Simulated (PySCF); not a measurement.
Several species in one continuum solvent.

Level: PBE0/pcSseg-1 in PySCF, non-relativistic, each on one gas-phase PBE0-D3(BJ)/def2-SVP geometry that isn't relaxed in the solvent. The solvent is an IEF-PCM continuum (cavity from Bondi-type radii × 1.2). Specific hydrogen bonds and non-electrostatic terms are outside this model.

Task: Order them by E(solvent) − E(gas) in acetonitrile (ε = 35.69), most negative first (kcal/mol).
A. `[SH:1][c:2]1[cH:3][cH:4][cH:5][c:6]2[c:7]1[CH:8]=[CH:9][SiH2:10]2` with H–S1–C2–C3 -1°
B. `[CH2:1]1[CH2:2][CH:3]([N:4]2[CH2:5][CH2:6]2)[CH2:7]1` with C2–C3–N4–C5 93°, C7–C1–C2–C3 -19°, C1–C2–C3–N4 139°, C3–N4–C5–C6 108°, C2–C3–C7–C1 -19°
C. `[CH3:1][C:2](=[S:3])[B:4]1[O:5][CH2:6][CH2:7][O:8]1` with C1–C2–B4–O5 -15°

Result: C (-7.0), A (-5.2), B (-3.1).

| SMILES | charge | ΔE (kcal/mol) | polarisation term (kcal/mol) | HOMO shift (eV) | dipole gas (D) | dipole solvent (D) | atoms |
| --- | --- | --- | --- | --- | --- | --- | --- |
| CC(=S)B1OCCO1 | 0 | -7.0 | -8.4 | -0.42 | 4.02 | 5.37 | 15 |
| Sc1cccc2c1C=C[SiH2]2 | 0 | -5.2 | -6.0 | -0.04 | 1.22 | 1.78 | 18 |
| C1CC(N2CC2)C1 | 0 | -3.1 | -3.6 | -0.11 | 1.11 | 1.68 | 18 |

The polarisation term is half the interaction of the solute with the induced surface charges.

Time and hardware: 6 timed runs behind this (PBE0/pcSseg-1 NMR shielding; inputs of 15 to 18 atoms) took 21 s to 2.6 min of wall time each (median 28 s), on one thread of Arm Neoverse V1 or Intel Xeon at 2.5 GHz (where recorded). Some hosts were shared, so the times are rough.
